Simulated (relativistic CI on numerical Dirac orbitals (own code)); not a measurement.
# Electric-dipole transitions in No83+

Computed by Dirac-Coulomb-Breit CI, separate exchange-only KLI orbitals for each configuration, model QED, unscaled Slater integrals (own radial code, finite nucleus).

Configurations in the expansion (outside the closed core [Ne]): 3s²3p⁶3d, 3s²3p⁵3d², 3s3p⁶3d², 3s²3p⁶4s, 3s²3p⁶4p, 3s²3p⁶4d, 3s²3p⁵3d4s, 3s²3p⁶4f, 3s²3p⁵3d4p, 3s²3p⁵3d4d, 3s²3p⁵3d4f, 3s3p⁶3d4s, 3s²3p⁶5s, 3s²3p⁶5p, 3s3p⁶3d4p, 3s²3p⁶5d, 3p⁶3d²4p, 3s²3p⁶5f, 3s²3p⁶5g, 3s3p⁶3d4d, 3p⁶3d³, 3p⁵3d⁴, 3p⁵3d³4s, 3p⁶3d²4s, 3p⁵3d²4s², 3p⁶3d²4d, 3p⁵3d³4d, 3p⁵3d²4s4d. Double excitations out of closed p, d and f shells are left out; levels of such configurations are missing from the list, as are those of other unlisted configurations, and high levels can miss mixing partners. These lack a partner that the ground configuration has and come out too high: 3s²3p⁵3d4p, 3s²3p⁵3d4f.

| λ vac (nm) | Lower | Upper | A (s⁻¹) | log gf | S velocity/length |
| --- | --- | --- | --- | --- | --- |
| 0.21012 | 3s²3p⁶3d ²D5/2 [2] | 3s²3p⁵3d4d ²F°7/2 [293] | 5.62e+14 | 0.47 | 0.98 |
| 0.21012 | 3s²3p⁶3d ²D3/2 [1] | 3s²3p⁵3d4d ²D°3/2 [165] | 5.83e+14 | 0.19 | 0.96 |
| 0.21015 | 3s²3p⁶3d ²D3/2 [1] | 3s²3p⁵3d4d ²F°5/2 [164] | 6.98e+14 | 0.44 | 0.97 |
| 0.21017 | 3s²3p⁶3d ²D5/2 [2] | 3s²3p⁵3d4d ²P°3/2 [292] | 7.43e+14 | 0.29 | 0.97 |
| 0.21062 | 3s²3p⁶3d ²D5/2 [2] | 3s²3p⁵3d4d ²D°5/2 [287] | 4.33e+14 | 0.24 | 0.96 |
| 0.21898 | 3s²3p⁶3d ²D3/2 [1] | 3s²3p⁶4f ²F°5/2 [119] | 8.08e+14 | 0.54 | 1.00 |
| 0.21901 | 3s²3p⁵3d² ⁴D°3/2 [3] | 3s²3p⁵3d4f ⁴F5/2 [196] | 6.29e+14 | 0.43 | 0.98 |
| 0.21908 | 3s²3p⁵3d² ⁴F°5/2 [5] | 3s²3p⁵3d4f ⁴G7/2 [199] | 1.03e+15 | 0.77 | 0.98 |
| 0.21917 | 3s²3p⁵3d² ⁴G°9/2 [9] | 3s²3p⁵3d4f ⁴G9/2 [309] | 3.72e+14 | 0.43 | 0.98 |
| 0.21921 | 3s²3p⁵3d² ²G°7/2 [6] | 3s²3p⁵3d4f ²H9/2 [198] | 1.30e+15 | 0.97 | 0.98 |
| 0.21927 | 3s²3p⁵3d² ⁴D°1/2 [4] | 3s²3p⁵3d4f ⁴F3/2 [197] | 1.07e+15 | 0.49 | 0.97 |
| 0.21928 | 3s²3p⁵3d² ⁴G°9/2 [9] | 3s²3p⁵3d4f ²H11/2 [307] | 6.41e+14 | 0.74 | 0.98 |
| 0.21941 | 3s²3p⁵3d² ⁴F°5/2 [5] | 3s²3p⁵3d4f ⁴F5/2 [196] | 4.27e+14 | 0.27 | 0.97 |
| 0.21943 | 3s²3p⁵3d² ⁴D°3/2 [3] | 3s²3p⁵3d4f ²D5/2 [191] | 3.59e+14 | 0.19 | 0.99 |
| 0.21949 | 3s²3p⁵3d² ²G°7/2 [14] | 3s²3p⁵3d4f ²H9/2 [313] | 6.54e+14 | 0.67 | 0.98 |
| 0.21952 | 3s²3p⁵3d² ²F°5/2 [21] | 3s²3p⁵3d4f ²G7/2 [348] | 8.43e+14 | 0.69 | 0.99 |
| 0.21962 | 3s²3p⁵3d² ²F°7/2 [16] | 3s²3p⁵3d4f ⁴G9/2 [317] | 6.60e+14 | 0.68 | 0.98 |
| 0.21964 | 3s²3p⁵3d² ²G°9/2 [18] | 3s²3p⁵3d4f ²H11/2 [319] | 8.49e+14 | 0.87 | 0.98 |
| 0.21965 | 3s²3p⁵3d² ²H°11/2 [12] | 3s²3p⁵3d4f ²I13/2 [310] | 9.22e+14 | 0.97 | 0.98 |
| 0.22013 | 3s²3p⁵3d² ²P°3/2 [7] | 3s²3p⁵3d4f ²P3/2 [202] | 8.42e+14 | 0.39 | 0.98 |
| 0.22020 | 3s²3p⁵3d² ²P°3/2 [7] | 3s²3p⁵3d4f ²D5/2 [201] | 7.77e+14 | 0.53 | 0.99 |
| 0.23019 | 3s²3p⁵3d² ⁴G°11/2 [23] | 3s²3p⁵3d4f ⁴H13/2 [344] | 9.19e+14 | 1.01 | 0.98 |
| 0.23035 | 3s²3p⁵3d² ²F°7/2 [28] | 3s²3p⁵3d4f ²G9/2 [375] | 6.54e+14 | 0.72 | 0.98 |
| 0.23040 | 3s²3p⁵3d² ⁴F°9/2 [25] | 3s²3p⁵3d4f ⁴G11/2 [351] | 1.37e+15 | 1.12 | 0.98 |
| 0.23067 | 3s²3p⁵3d² ⁴G°11/2 [23] | 3s²3p⁵3d4f ⁴H13/2 [332] | 5.27e+14 | 0.77 | 0.98 |
| 0.23071 | 3s²3p⁶3d ²D5/2 [2] | 3s²3p⁶4f ²F°7/2 [122] | 8.32e+14 | 0.73 | 0.99 |
| 0.23090 | 3s²3p⁵3d² ²D°5/2 [24] | 3s²3p⁵3d4f ²F7/2 [340] | 7.99e+14 | 0.71 | 0.98 |
| 0.23099 | 3s²3p⁵3d² ⁴G°9/2 [9] | 3s²3p⁵3d4f ²H11/2 [214] | 7.01e+14 | 0.83 | 0.98 |
| 0.23119 | 3s²3p⁵3d² ⁴F°7/2 [10] | 3s²3p⁵3d4f ⁴F9/2 [217] | 6.47e+14 | 0.71 | 0.98 |
| 0.23124 | 3s²3p⁵3d² ⁴D°3/2 [11] | 3s²3p⁵3d4f ²F5/2 [226] | 5.94e+14 | 0.46 | 0.98 |
| 0.23127 | 3s²3p⁵3d² ⁴D°5/2 [8] | 3s²3p⁵3d4f ⁴D7/2 [206] | 7.41e+14 | 0.68 | 0.98 |
| 0.23128 | 3s²3p⁵3d² ²F°7/2 [26] | 3s²3p⁵3d4f ²G9/2 [339] | 8.89e+14 | 0.85 | 0.99 |
| 0.23134 | 3s²3p⁵3d² ²D°5/2 [30] | 3s²3p⁵3d4f ²F7/2 [380] | 1.13e+15 | 0.86 | 0.99 |
| 0.23135 | 3s²3p⁵3d² ²G°7/2 [14] | 3s²3p⁵3d4f ²G9/2 [228] | 4.25e+14 | 0.53 | 0.98 |
| 0.23136 | 3s²3p⁵3d² ⁴P°5/2 [13] | 3s²3p⁵3d4f ⁴D7/2 [224] | 5.77e+14 | 0.57 | 0.98 |
| 0.23142 | 3s²3p⁵3d² ²H°11/2 [12] | 3s²3p⁵3d4f ²I13/2 [222] | 7.07e+14 | 0.90 | 0.98 |
| 0.23172 | 3s²3p⁵3d² ²F°7/2 [16] | 3s²3p⁵3d4f ²H9/2 [238] | 6.21e+14 | 0.70 | 0.98 |
| 0.23180 | 3s²3p⁵3d² ²G°9/2 [18] | 3s²3p⁵3d4f ²H11/2 [245] | 6.61e+14 | 0.81 | 0.98 |
| 0.56563 | 3s²3p⁶3d ²D3/2 [1] | 3s²3p⁵3d² ²D°3/2 [34] | 9.16e+13 | 0.25 | 0.92 |
| 0.56927 | 3s²3p⁶3d ²D5/2 [2] | 3s²3p⁵3d² ²F°7/2 [43] | 5.56e+13 | 0.34 | 0.91 |
| 0.57084 | 3s²3p⁶3d ²D5/2 [2] | 3s²3p⁵3d² ²D°5/2 [42] | 5.88e+13 | 0.24 | 0.91 |
| 0.58646 | 3s²3p⁵3d² ²H°11/2 [12] | 3s3p⁶3d² ²G9/2 [54] | 6.00e+13 | 0.49 | 0.96 |
| 0.58791 | 3s²3p⁵3d² ²G°7/2 [6] | 3s3p⁶3d² ⁴F5/2 [41] | 6.58e+13 | 0.31 | 0.95 |
| 0.58896 | 3s²3p⁵3d² ⁴G°9/2 [9] | 3s3p⁶3d² ⁴F7/2 [50] | 5.87e+13 | 0.39 | 0.96 |
| 1.5303 | 3s²3p⁶3d ²D5/2 [2] | 3s²3p⁵3d² ²D°5/2 [30] | 6.42e+12 | 0.13 | 0.80 |

Terms are leading LS components. Brackets give the number of a level in order of energy, since labels repeat. The list gives strong lines, with weight on those to low levels, among the lowest 400 of 2719 levels, so that lines to higher ones, which can be the strongest, are missing. Levels whose partners in the same complex of configurations lie outside the list can be far off, and so can their lines. Rates are taken at the computed energies, electric ones in the length gauge. A velocity-to-length ratio far from 1 marks an uncertain rate.

At this charge energies of transitions that change n are usually good to better than 1 %, and those within a shell (Δn = 0) to a few per cent.

LS names give the leading component of a level, which can be under half, so a name can repeat, a term be missing and a line seem to break the LS rules.

Run time: the run behind this took 4.9 s of wall time on one thread of Arm Neoverse N1. The host was shared with other jobs, which can slow a run.
